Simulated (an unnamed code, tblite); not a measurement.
Cost and result up the ladder for MgMe(vinyl) (C₃H₆Mg) (10 atoms). Total charge 0; singlet. Geometry: PBE-D4/def2-SVP.

Cartesian coordinates in Å:
```
Mg -0.1377 -0.4906 0.2298
C 0.5466 -1.8171 1.7141
H 0.6795 -1.3121 2.6953
H 1.5266 -2.2707 1.4507
H -0.1644 -2.6563 1.8759
C -0.8064 0.8448 -1.2455
C -0.1667 2.0028 -1.5360
H -1.7172 0.6603 -1.8547
H 0.7554 2.3277 -1.0145
H -0.5158 2.7112 -2.3151
```

The unnamed code on 4 threads of Arm Neoverse V1 on a shared host; xTB runs through tblite. Times are rough, summed over both states, and most runs start from the orbitals of an earlier one. PBE0-D4/def2-TZVP serves as the yardstick here, not as an exact answer. The other state is a triplet.

The xTB rows come from tblite.

xTB has no spin-polarisation term.

```json
{"level": "GFN1-xTB", "functions": "28", "vertical triplet (eV)": "3.71", "difference from PBE0-D4/def2-TZVP (eV)": "-0.21"}
{"level": "GFN2-xTB", "functions": "27", "vertical triplet (eV)": "2.52", "difference from PBE0-D4/def2-TZVP (eV)": "-1.40"}
{"level": "PBE0-D4/def2-TZVP (with forces)", "functions": "161", "wall time": "5.6 s", "vertical triplet (eV)": "3.92", "difference from PBE0-D4/def2-TZVP (eV)": "0.00"}
{"level": "PBE-D4/def2-TZVP", "functions": "161", "wall time": "5.9 s", "vertical triplet (eV)": "3.92", "difference from PBE0-D4/def2-TZVP (eV)": "0.00"}
{"level": "r2SCAN-D4/def2-TZVP", "functions": "161", "wall time": "11 s", "vertical triplet (eV)": "3.80", "difference from PBE0-D4/def2-TZVP (eV)": "-0.12"}
```
